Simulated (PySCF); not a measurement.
Input for PySCF:
```python
from pyscf import gto, scf

mol = gto.M(
    atom='''
O     2.456500   -0.103500    0.304800
C     1.201500   -0.145700    0.402300
O     0.239600   -0.972600    0.964500
C    -0.609600   -0.916600   -0.164400
Ge   -0.209700    0.974300   -0.204300
Cl   -1.080800    2.213000    1.292600
H    -0.271100   -1.432100   -1.069800
H    -1.668100   -1.169500    0.097300
H    -0.058100    1.552700   -1.623000
''',
    basis='sto-3g',
    charge=0,
    spin=0,
    verbose=4,
)

mf = scf.RHF(mol)
mf.kernel()
mf.analyze()
```

Problem. What does this run give for the nuclear repulsion energy, number of basis functions, HOMO-LUMO gap, dipole moment, total energy, HOMO energy?

Solution. 
The nuclear repulsion energy is 553.1030 Eh, the number of basis functions is 50 and the HOMO-LUMO gap is 14.08 eV. The dipole moment is 3.14 D and the total energy is -2730.5587 Eh. The HOMO energy is -8.03 eV.
